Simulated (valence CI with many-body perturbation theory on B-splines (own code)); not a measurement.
**Level structure of Mc12+**

Level of theory: configuration interaction combined with many-body perturbation theory (CI+MBPT): three valence electrons over a frozen Dirac-Fock core [Rn] 5f14, a basis of 9 s, 9 p, 10 d, 8 f, 5 g, 3 h, 1 i functions for each j, with the one-electron correlation potential Σ1, the two-electron term Σ2, the three-electron term Σ3, Breit, model QED; selected CI, second order for the rest, scaled by the run's own slope (own B-spline code, finite nucleus).

No measured spectrum was set against this ion. As an estimate, terms of the open shell hold to 2 to 4 % of their energy, and close levels can change places. Core correlation moves these levels by up to 13000 cm⁻¹, and in measured spectra 5 to 20 % of such shifts remained as error; rates that hang on mixing are uncertain with them. The list stops below the first excitations out of the core. The start configuration was taken from a lighter ion of the sequence.

Levels 1 to 36 of 36, with energies above the lowest level, (6d3/2^3) J=3/2. "Leading %" is the weight of the configuration and term that name the level; weights of strongly mixed levels are sums over their largest components and can fall short. In the jj column 3d3/2^4 stands for four electrons in 3d with j = 3/2. Lifetimes count E1, E2, E3, M1 and M2 decay at the calculated energies, and are blank where another channel may lead or the interval is too uncertain; long ones can be off by a factor of two.

| No. | Configuration | Term | J | E (eV) | Leading % | g | Lifetime | Second component | Leading jj |
| --- | --- | --- | --- | --- | --- | --- | --- | --- | --- |
| 1 | 6d3 | 4F | 3/2 | 0.000 | 49 | 0.702 |  | 36 % 6d3 2D | 6d3/2^3 (97 %) |
| 2 | 6d3 | 4F | 5/2 | 5.847 | 84 | 1.057 | 380 μs | 14 % 6d3 2D | 6d3/2^2 6d5/2 (98 %) |
| 3 | 6d3 | 4P | 3/2 | 6.616 | 38 | 1.197 | 474 μs | 30 % 6d3 4F | 6d3/2^2 6d5/2 (98 %) |
| 4 | 6d3 | 2G | 7/2 | 7.223 | 47 | 1.056 | 38.5 ms | 36 % 6d3 4F | 6d3/2^2 6d5/2 (95 %) |
| 5 | 6d3 | 4P | 1/2 | 7.281 | 57 | 1.819 | 1.22 ms | 42 % 6d3 2P | 6d3/2^2 6d5/2 (99 %) |
| 6 | 6d3 | 2H | 9/2 | 7.343 | 45 | 1.050 |  | 42 % 6d3 2G | 6d3/2^2 6d5/2 (98 %) |
| 7 | 6d3 | 4P | 5/2 | 10.238 | 40 | 1.286 | 2.30 ms | 37 % 6d3 2D | 6d3/2^2 6d5/2 (91 %) |
| 8 | 6d3 | 4F | 7/2 | 12.970 | 62 | 1.113 | 195 μs | 35 % 6d3 2G | 6d3/2 6d5/2^2 (97 %) |
| 9 | 6d3 | 4F | 9/2 | 13.598 | 52 | 1.142 | 339 μs | 41 % 6d3 2H | 6d3/2 6d5/2^2 (97 %) |
| 10 | 6d3 | 4P | 3/2 | 14.136 | 41 | 1.138 | 159 μs | 38 % 6d3 2D | 6d3/2 6d5/2^2 (99 %) |
| 11 | 6d3 | 2P | 1/2 | 14.348 | 57 | 1.516 | 254 μs | 42 % 6d3 4P | 6d3/2 6d5/2^2 (98 %) |
| 12 | 6d3 | 2D | 5/2 | 14.810 | 38 | 1.264 | 315 μs | 35 % 6d3 4P | 6d3/2 6d5/2^2 (92 %) |
| 13 | 6d3 | 2H | 11/2 | 14.917 | 100 | 1.090 | 793 μs |  | 6d3/2 6d5/2^2 (100 %) |
| 14 | 6d3 | 2D | 5/2 | 15.774 | 48 | 1.107 | 500 μs | 37 % 6d3 2F | 6d3/2 6d5/2^2 (96 %) |
| 15 | 6d3 | 2F | 7/2 | 15.972 | 80 | 1.099 | 605 μs | 17 % 6d3 2G | 6d3/2 6d5/2^2 (97 %) |
| 16 | 6d3 | 2D | 3/2 | 18.371 | 71 | 0.935 | 261 μs | 22 % 6d3 2P | 6d3/2 6d5/2^2 (89 %) |
| 17 | 6d3 | 2G | 9/2 | 20.648 | 51 | 1.160 | 158 μs | 35 % 6d3 4F | 6d5/2^3 (98 %) |
| 18 | 6d3 | 2D | 3/2 | 22.310 | 52 | 1.090 | 154 μs | 33 % 6d3 2P | 6d5/2^3 (89 %) |
| 19 | 6d3 | 2D | 5/2 | 23.769 | 62 | 1.169 | 114 μs | 21 % 6d3 2F | 6d5/2^3 (94 %) |
| 20 | 6d2.7s | 4F | 3/2 | 26.724 | 79 | 0.491 | 25.6 μs | 18 % 6d2.7s 2D | 6d3/2^2 7s (97 %) |
| 21 | 6d2.7s | 4F | 5/2 | 27.572 | 47 | 1.041 | 15.4 μs | 26 % 6d2.7s 2F | 6d3/2^2 7s (95 %) |
| 22 | 6d2.7s | 4P | 1/2 | 30.097 | 63 | 2.257 | 13.5 μs | 25 % 6d2.7s 2S | 6d3/2^2 7s (94 %) |
| 23 | 6d2.7s | 4F | 7/2 | 33.517 | 88 | 1.223 | 15.3 μs | 10 % 6d2.7s 2F | 6d3/2 6d5/2 7s (98 %) |
| 24 | 6d2.7s | 4F | 5/2 | 34.136 | 49 | 1.116 | 14.6 μs | 20 % 6d2.7s 2F | 6d3/2 6d5/2 7s (96 %) |
| 25 | 6d2.7s | 4P | 3/2 | 34.908 | 85 | 1.575 | 14.2 μs | 10 % 6d2.7s 2D | 6d3/2 6d5/2 7s (99 %) |
| 26 | 6d2.7s | 2F | 5/2 | 35.436 | 48 | 1.184 | 10.7 μs | 38 % 6d2.7s 4P | 6d3/2 6d5/2 7s (98 %) |
| 27 | 6d2.7s | 2G | 9/2 | 35.456 | 58 | 1.203 | 13.6 μs | 42 % 6d2.7s 4F | 6d3/2 6d5/2 7s (94 %) |
| 28 | 6d2.7s | 2P | 3/2 | 36.330 | 43 | 1.074 | 11.3 μs | 34 % 6d2.7s 2D | 6d3/2 6d5/2 7s (93 %) |
| 29 | 6d2.7s | 2G | 7/2 | 36.369 | 72 | 0.958 | 12.4 μs | 27 % 6d2.7s 2F | 6d3/2 6d5/2 7s (99 %) |
| 30 | 6d2.7s | 2P | 1/2 | 37.003 | 74 | 1.152 | 10.0 μs | 23 % 6d2.7s 4P | 6d3/2 6d5/2 7s (95 %) |
| 31 | 6d2.7s | 4F | 9/2 | 41.252 | 58 | 1.241 | 11.8 μs | 41 % 6d2.7s 2G | 6d5/2^2 7s (94 %) |
| 32 | 6d2.7s | 2D | 5/2 | 42.441 | 51 | 1.342 | 10.7 μs | 41 % 6d2.7s 4P | 6d5/2^2 7s (99 %) |
| 33 | 6d2.7s | 2F | 7/2 | 42.741 | 63 | 1.088 | 9.09 μs | 26 % 6d2.7s 2G | 6d5/2^2 7s (98 %) |
| 34 | 6d2.7p | 4G° | 5/2 | 43.599 | 53 | 0.746 | 120 ps | 36 % 6d2.7p 2F° | 6d3/2^2 7p1/2 (99 %) |
| 35 | 6d2.7s | 2P | 3/2 | 43.647 | 54 | 1.123 | 9.28 μs | 36 % 6d2.7s 2D | 6d5/2^2 7s (95 %) |
| 36 | 6d2.7p | 2D° | 3/2 | 45.068 | 42 | 0.776 | 28.4 ps | 35 % 6d2.7p 4F° | 6d3/2^2 7p1/2 (97 %) |

The ionisation energy to 6d2 3F_2 of the next ion comes out as 200.96 eV. All 36 levels together are meant to be complete up to 45.396 eV.

Timing: a run of the calculation behind this took 2.5 min of wall time on one thread of Intel Xeon at 2.3 GHz. The host was shared with other jobs, which can slow a run.
